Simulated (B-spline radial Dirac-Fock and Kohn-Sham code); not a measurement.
**Magnetic form factor of the 3d shell of Bk⁷¹⁺**

System: berkelium as Bk⁷¹⁺, configuration 1s2 2s2 2p6 3s2 3p6 3d8.

These are calculated numbers from a radial B-spline solver; the model is configuration-average Dirac-Fock orbitals. ⟨j_K⟩ is the integral of the 3d radial density with the spherical Bessel function j_K(4πsr), s = sin θ/λ.

```tsv
s (Å⁻¹)	⟨j0⟩	⟨j2⟩	⟨j4⟩
0	1.0000	0.0000	0.0000
0.05	0.9997	0.0001	0.0000
0.1	0.9987	0.0005	0.0000
0.15	0.9971	0.0012	0.0000
0.2	0.9948	0.0021	0.0000
0.25	0.9919	0.0032	0.0000
0.3	0.9883	0.0047	0.0000
0.35	0.9841	0.0063	0.0000
0.4	0.9793	0.0082	0.0000
0.45	0.9739	0.0104	0.0000
0.5	0.9679	0.0128	0.0001
0.6	0.9541	0.0182	0.0001
0.7	0.9381	0.0244	0.0003
0.8	0.9199	0.0315	0.0004
0.9	0.8997	0.0392	0.0007
1	0.8777	0.0476	0.0010
1.1	0.8540	0.0564	0.0014
1.2	0.8287	0.0658	0.0020
1.4	0.7744	0.0853	0.0035
1.6	0.7160	0.1055	0.0057
```

Radial moments of the shell: ⟨r²⟩ = 0.01771, ⟨r⁴⟩ = 0.0005284, ⟨r⁶⟩ = 2.384e-05 in powers of bohr.
